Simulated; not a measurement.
Results of a calculation; reference values are marked as such.
All-electron atom: Po+ in [Hg] 6p3.

Level of theory: scalar-relativistic Kohn-Sham, SCAN, spin-polarised, spherical densities, finite nucleus; open shells are filled with parallel spins first (spin-orbit coupling, left out, can overturn this in heavy ions); meta-GGA in the generalised Kohn-Sham scheme; Fermi nuclear charge, rms radius 5.5628 fm (a radial shooting solver on a logarithmic mesh with Libxc functionals).

Energy parts (eV):
part                       energy
total                  -603782.02
kinetic                 686819.18
electron-nucleus      -1509918.47
Hartree                 230314.92
exchange-correlation    -10997.64

Orbitals (lengths in bohr, moments of r in powers of bohr; r(90%) holds 90 % of the orbital's charge):
orbital  occ.  eigenvalue (eV)       <r^4>      <r^2>      <r>  r(90%)
1s up       1        -93327.74   3.138e-07  0.0003356  0.01554  0.0285
1s down     1        -93327.69   3.138e-07  0.0003356  0.01554  0.0285
2s up       1        -16882.81  0.00004476   0.005071  0.06536   0.102
2s down     1        -16882.78  0.00004476   0.005071  0.06536   0.102
2p up       3        -14402.53  0.00003779   0.004358  0.05967  0.0974
2p down     3        -14402.48  0.00003779   0.004358  0.05967  0.0974
3s up       1        -4117.901    0.001595    0.03253   0.1686   0.247
3s down     1        -4117.866    0.001595    0.03253   0.1686   0.247
3p up       3        -3408.107    0.001804    0.03393   0.1710   0.256
3p down     3        -3408.065    0.001804    0.03393   0.1710   0.256
3d up       5        -2703.561    0.001391    0.02818   0.1552   0.240
3d down     5        -2703.514    0.001391    0.02818   0.1552   0.240
4s up       1        -971.2842     0.03420     0.1543   0.3699   0.529
4s down     1        -971.2380     0.03420     0.1543   0.3699   0.529
4p up       3        -737.7512     0.04613     0.1772   0.3950   0.571
4p down     3        -737.7086     0.04613     0.1771   0.3950   0.571
4d up       5        -472.9021     0.06126     0.1978   0.4142   0.615
4d down     5        -472.8411     0.06125     0.1978   0.4142   0.615
4f up       7        -183.3381     0.09171     0.2192   0.4291   0.677
4f down     7        -183.2424     0.09168     0.2191   0.4290   0.677
5s up       1        -183.2404      0.7725     0.7355   0.8107    1.15
5s down     1        -183.2327      0.7759     0.7374   0.8119    1.15
5p down     3        -116.9745       1.337     0.9541   0.9209    1.32
5p up       3        -116.8949       1.344     0.9548   0.9208    1.32
5d up       5         -42.3960       4.291      1.602    1.178    1.76
5d down     5         -42.1101       4.006      1.564    1.166    1.74
6s up       1         -26.4412       33.27      4.717    2.049    2.97
6s down     1         -24.1051       29.54      4.457    1.993    2.87
6p up       3         -14.2699       86.66      7.528    2.583    3.77

The highest occupied level is 6p up at -14.270 eV. Spin moment in Bohr magnetons: 3. The spin density at the nucleus is -22.76 e/bohr^3 (1s -0.68, 2s 0.27, 3s 1.41, 4s 2.16, 5s 9.45, 6s -35.37).

Empty levels of this run are not shown, since the potential may be unsettled where no density lies.

The run behind this took 0.4 s on one thread (processor not recorded).
